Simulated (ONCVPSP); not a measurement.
# Scattering properties, ONCV potential for protactinium

* Element: protactinium (Pa)
* Generator: ONCVPSP 4.0.1
* Type: optimised norm-conserving Vanderbilt (ONCV)
* Functional: PBE
* Relativity: scalar-relativistic
* Frozen core: [Xe] 4f14 5d10
* Valence charge: 13
* Reference configuration: 5f1.5 6s2 6p6 6d1.5 7s2
* Partial waves: 6s+7s: rc 2.30 bohr, ncon 3, nbas 7, qcut 3.9 1/bohr, 2 projectors; 6p: rc 2.80 bohr, ncon 4, nbas 8, qcut 3.9 1/bohr, 2 projectors, debl 2.2 Ha; 6d: rc 4.00 bohr, ncon 3, nbas 8, qcut 3.6 1/bohr, 1 projector; 5f: rc 1.80 bohr, ncon 4, nbas 9, qcut 10.2 1/bohr, 3 projectors, debl 0.3 Ha
* Local potential: polynomial inside 1.65 bohr (lpopt 4, dvloc0 4 Ha)
* Core correction: Teter function, fcfact 4.25, rcfact 1.05

The phase is arctan(r·R′/R) of the radial function R(r), unwrapped; energies in Ha, scanned from -3 to 5 Ha. A pole is an energy at which the radial function vanishes at the test radius. The pseudo phase is shifted by a multiple of π to meet the all-electron one at the reference energy, and phase errors are pseudo minus all-electron; the curves can meet again beyond the range given. Levels narrower than the energy grid can be missing from the lists of poles.

| channel | radius (bohr) | reference energy (Ha) | poles, all-electron | poles, pseudo | unbroken range about the reference energy with phases within 0.05 rad | phase error 1 Ha above the reference energy (rad) |
| --- | --- | --- | --- | --- | --- | --- |
| s | 2.33 | -0.16 | -1.44, 3.82 | -1.44, 3.52 | below 4.0 | +0.001 |
| p | 2.84 | -0.86 | -0.66, 2.70 | -0.66, 2.66 | below 3.7 | -0.002 |
| d | 4.06 | -0.10 | 0.04, 1.48, 3.78 | 0.04, 1.47, 3.22 | below 0.5 | +0.006 |
| f | 1.82 | -0.14 | 0.58 | 0.58 | the whole range | -0.000 |

Phases in the f channel:

| E (Ha) | all-electron | pseudo |
| --- | --- | --- |
| -2.98 | 1.270 | 1.270 |
| -2.76 | 1.252 | 1.252 |
| -2.54 | 1.231 | 1.231 |
| -2.32 | 1.206 | 1.206 |
| -2.10 | 1.175 | 1.175 |
| -1.88 | 1.135 | 1.135 |
| -1.66 | 1.081 | 1.081 |
| -1.44 | 1.004 | 1.004 |
| -1.22 | 0.888 | 0.888 |
| -1.00 | 0.694 | 0.694 |
| -0.78 | 0.337 | 0.337 |
| -0.56 | -0.252 | -0.252 |
| -0.34 | -0.824 | -0.824 |
| -0.12 | -1.163 | -1.163 |
| 0.10 | -1.353 | -1.353 |
| 0.32 | -1.472 | -1.472 |
| 0.54 | -1.556 | -1.556 |
| 0.76 | -1.623 | -1.623 |
| 0.98 | -1.681 | -1.681 |
| 1.20 | -1.736 | -1.736 |
| 1.42 | -1.793 | -1.793 |
| 1.64 | -1.856 | -1.856 |
| 1.86 | -1.933 | -1.933 |
| 2.08 | -2.032 | -2.032 |
| 2.30 | -2.171 | -2.171 |
| 2.52 | -2.381 | -2.381 |
| 2.74 | -2.706 | -2.705 |
| 2.96 | -3.154 | -3.154 |
| 3.18 | -3.600 | -3.600 |
| 3.40 | -3.921 | -3.921 |
| 3.62 | -4.126 | -4.126 |
| 3.84 | -4.259 | -4.259 |
| 4.06 | -4.351 | -4.351 |
| 4.28 | -4.417 | -4.417 |
| 4.50 | -4.468 | -4.468 |
| 4.72 | -4.508 | -4.508 |
| 4.94 | -4.540 | -4.540 |

Time and hardware: the ONCVPSP run behind this needed 12 s of wall time on one thread (processor not recorded).
